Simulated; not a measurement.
Born–Oppenheimer molecular dynamics of AlH$_{8}$N$_{3}$O (13 atoms, charge 0, multiplicity 1). It starts at the highest image of a converged band, a first-order saddle point between two minima.

Theory: RKS B3LYP/def2-SVP.

```json
{
  "ensemble": "NVE (velocity Verlet)",
  "time step": "0.5 fs",
  "steps asked": "200",
  "starting velocities drawn for": "100 K",
  "seed": "3713"
}
```

Frames 5 fs apart, positions in Å.

Velocities at 10.0 fs (Å/ps):

```
Al 0.44 -0.66 -0.30
O -0.44 0.30 0.21
N -0.42 1.07 -0.69
N 0.65 -0.99 1.06
H -7.50 -0.32 9.69
N -1.69 2.20 -0.51
H 3.25 -3.05 7.95
H -2.92 -3.87 3.79
H 1.49 1.22 -4.04
H 6.73 11.45 -4.97
H -10.42 5.61 -2.49
H 20.60 -13.75 -3.40
H 4.15 -16.10 0.10
```

```xyz
13
Properties=species:S:1:pos:R:3 time_fs=10.0 energy_less_start_eV=0.052 T=64
Al -0.007 -0.229 0.209
O 1.469 0.239 -0.977
N -1.227 -1.359 -0.538
N 0.738 -0.563 1.774
H 0.696 1.153 -1.006
N -0.436 1.585 -0.336
H 1.569 -0.223 -1.808
H -2.128 -1.165 -0.959
H -1.132 -2.361 -0.398
H 0.298 -0.771 2.651
H 1.700 -0.301 1.925
H -0.281 2.329 0.340
H -1.297 1.813 -0.818
13
Properties=species:S:1:pos:R:3 time_fs=15.0 energy_less_start_eV=0.055 T=62
Al -0.007 -0.233 0.204
O 1.463 0.242 -0.971
N -1.225 -1.352 -0.539
N 0.742 -0.568 1.777
H 0.630 1.184 -0.968
N -0.437 1.589 -0.339
H 1.583 -0.255 -1.805
H -2.140 -1.169 -0.940
H -1.130 -2.359 -0.419
H 0.290 -0.734 2.686
H 1.712 -0.265 1.933
H -0.182 2.309 0.348
H -1.314 1.752 -0.851
13
Properties=species:S:1:pos:R:3 time_fs=20.0 energy_less_start_eV=-0.200 T=240
Al -0.008 -0.241 0.191
O 1.453 0.240 -0.961
N -1.220 -1.346 -0.537
N 0.752 -0.570 1.789
H 0.438 1.329 -0.949
N -0.426 1.585 -0.342
H 1.585 -0.259 -1.763
H -2.138 -1.141 -0.916
H -1.130 -2.352 -0.438
H 0.290 -0.698 2.666
H 1.693 -0.260 1.951
H -0.186 2.324 0.302
H -1.277 1.766 -0.848
13
Properties=species:S:1:pos:R:3 time_fs=25.0 energy_less_start_eV=-0.274 T=292
Al 0.005 -0.255 0.174
O 1.436 0.230 -0.943
N -1.219 -1.340 -0.533
N 0.757 -0.569 1.798
H 0.327 1.574 -1.066
N -0.428 1.586 -0.336
H 1.610 -0.307 -1.732
H -2.136 -1.100 -0.895
H -1.133 -2.349 -0.450
H 0.253 -0.683 2.693
H 1.724 -0.255 1.980
H -0.240 2.399 0.274
H -1.281 1.843 -0.861
13
Properties=species:S:1:pos:R:3 time_fs=30.0 energy_less_start_eV=-0.398 T=380
Al 0.038 -0.271 0.152
O 1.415 0.207 -0.924
N -1.224 -1.334 -0.529
N 0.757 -0.562 1.806
H 0.290 1.734 -1.089
N -0.452 1.621 -0.338
H 1.666 -0.381 -1.646
H -2.139 -1.074 -0.878
H -1.155 -2.344 -0.460
H 0.257 -0.673 2.662
H 1.696 -0.277 1.999
H -0.295 2.412 0.279
H -1.315 1.873 -0.810
13
Properties=species:S:1:pos:R:3 time_fs=35.0 energy_less_start_eV=-0.587 T=511
Al 0.085 -0.287 0.131
O 1.397 0.175 -0.909
N -1.235 -1.329 -0.524
N 0.746 -0.552 1.804
H 0.281 1.773 -1.025
N -0.491 1.681 -0.345
H 1.750 -0.468 -1.525
H -2.151 -1.061 -0.871
H -1.199 -2.344 -0.462
H 0.228 -0.689 2.688
H 1.721 -0.285 2.023
H -0.337 2.396 0.386
H -1.425 1.843 -0.747
13
Properties=species:S:1:pos:R:3 time_fs=40.0 energy_less_start_eV=-0.497 T=448
Al 0.132 -0.303 0.113
O 1.393 0.140 -0.906
N -1.248 -1.324 -0.518
N 0.731 -0.538 1.802
H 0.250 1.790 -1.021
N -0.540 1.745 -0.338
H 1.872 -0.552 -1.394
H -2.155 -1.040 -0.871
H -1.250 -2.337 -0.448
H 0.225 -0.716 2.645
H 1.678 -0.309 2.030
H -0.403 2.333 0.475
H -1.476 1.820 -0.715
13
Properties=species:S:1:pos:R:3 time_fs=45.0 energy_less_start_eV=-0.464 T=425
Al 0.163 -0.322 0.104
O 1.415 0.105 -0.925
N -1.258 -1.316 -0.507
N 0.713 -0.521 1.795
H 0.167 1.866 -1.034
N -0.587 1.790 -0.318
H 1.995 -0.574 -1.252
H -2.147 -0.993 -0.879
H -1.295 -2.328 -0.412
H 0.177 -0.771 2.636
H 1.691 -0.317 2.052
H -0.469 2.328 0.538
H -1.513 1.852 -0.732
13
Properties=species:S:1:pos:R:3 time_fs=50.0 energy_less_start_eV=-0.583 T=508
Al 0.173 -0.341 0.101
O 1.460 0.076 -0.962
N -1.261 -1.303 -0.491
N 0.697 -0.503 1.794
H 0.086 2.022 -0.991
N -0.631 1.807 -0.294
H 2.150 -0.586 -1.145
H -2.117 -0.937 -0.893
H -1.344 -2.307 -0.364
H 0.150 -0.829 2.572
H 1.642 -0.333 2.079
H -0.524 2.396 0.535
H -1.548 1.935 -0.729
13
Properties=species:S:1:pos:R:3 time_fs=55.0 energy_less_start_eV=-0.463 T=425
Al 0.172 -0.357 0.095
O 1.516 0.048 -1.006
N -1.260 -1.286 -0.470
N 0.680 -0.485 1.795
H 0.041 2.244 -0.940
N -0.670 1.804 -0.269
H 2.271 -0.546 -1.042
H -2.078 -0.890 -0.921
H -1.405 -2.279 -0.312
H 0.107 -0.899 2.534
H 1.636 -0.334 2.137
H -0.595 2.475 0.501
H -1.578 2.025 -0.681
13
Properties=species:S:1:pos:R:3 time_fs=60.0 energy_less_start_eV=-0.383 T=368
Al 0.173 -0.365 0.080
O 1.564 0.020 -1.043
N -1.260 -1.268 -0.448
N 0.664 -0.468 1.804
H -0.065 2.291 -0.870
N -0.696 1.810 -0.249
H 2.369 -0.501 -0.948
H -2.030 -0.856 -0.964
H -1.468 -2.243 -0.260
H 0.086 -0.957 2.481
H 1.587 -0.335 2.188
H -0.680 2.461 0.553
H -1.622 2.037 -0.646
13
Properties=species:S:1:pos:R:3 time_fs=65.0 energy_less_start_eV=-0.372 T=361
Al 0.187 -0.361 0.058
O 1.594 -0.010 -1.067
N -1.269 -1.252 -0.426
N 0.645 -0.454 1.813
H -0.054 2.305 -0.917
N -0.724 1.820 -0.223
H 2.434 -0.449 -0.846
H -1.978 -0.840 -1.025
H -1.520 -2.209 -0.207
H 0.067 -1.001 2.446
H 1.564 -0.324 2.234
H -0.734 2.316 0.670
H -1.655 1.923 -0.624
```

Of the whole run (100 fs, mean temperature of the second half 387 K): The conserved energy stayed within 0.2 meV per atom of its start (net change 0.11 meV per atom), so the integration is sound. The system heated up, since it started high on the potential surface and ran downhill. A run of 0.1 ps of so small a system gives no equilibrium averages. The orbitals stay closed-shell, which can raise the energy where a bond breaks towards radicals; this wasn't checked here.

The run took 9.8 min on 2 threads of Arm Neoverse V1 (shared host), peak memory 0.26 GiB.
